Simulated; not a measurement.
Gas-phase electronic energies from the program, PBE0-D4/def2-TZVP geometries. CBS: MP2 limit from def2 TZ/QZ plus the TZ coupled-cluster correction, frozen cores. This one scheme is used for every species. DFT in def2-TZVPP. HSE06 is defined as in plane-wave codes. Elements past krypton have def2 core potentials. For Te outer-core shells are correlated without core-valence functions, which leaves a few kJ/mol of doubt a bond. One conformer a species, not always the lowest.

Reaction (formal exchange of groups at a Te–Al bond): `[CH3][AlH][TeH]` + `BC=O` → `O=CB[TeH]` + `[CH3][AlH2]`

Problem. Is it downhill or uphill in electronic energy at CCSD(T)/CBS, and by how much? (Best estimate.)

Solution. Computed: Uphill: ΔE = +47.4 kJ/mol.

Problem. What do these levels give: LDA (SPW92), PBE0-D4, HSE06-D4, BLYP, PBE0, r2SCAN0, CAM-B3LYP, LC-ωPBE, RPA@PBE/def2-TZVPP, CCSD(T)/def2-SVP, MP2/def2-QZVPP, MP2/CBS(def2)? (Estimate.)

Solution. The calculation gave: LDA (SPW92) 49.3, PBE0-D4 48.3, HSE06-D4 48.5, BLYP 46.3, PBE0 49.2, r2SCAN0 51.8, CAM-B3LYP 47.4, LC-ωPBE 51.9, RPA@PBE/def2-TZVPP 41.1, CCSD(T)/def2-SVP 44.2, MP2/def2-QZVPP 50.1, MP2/CBS(def2) 51.2 kJ/mol.

Largest T1 diagnostic among the species: 0.021, so the coupled-cluster value is less sure than usual.

Leaving LDA and LC-ωPBE aside and taking each functional with its dispersion term where it has one, the values, not all of them listed here, spread over 20.5 kJ/mol, from B97M-V to r2SCAN-D4. At CCSD(T), def2-SVP lies −3.2 kJ/mol from the extrapolated value and def2-TZVPP −2.0 kJ/mol.

Wall-clock times of runs on species here (6 to 8 atoms): HSE06-D4/def2-TZVPP single point, 1.6 s; LC-wPBE/def2-TZVPP single point (3 runs), 1.2 to 4.9 s each; PBE0-D4/def2-TZVP relaxation (4 runs), 4.3 s to 5.3 min each; CCSD(T)/def2-QZVPP single point, 6.2 min. They ran on 2 threads of various Arm Neoverse processors (where recorded). Some hosts were shared with other jobs. The program was a development build.
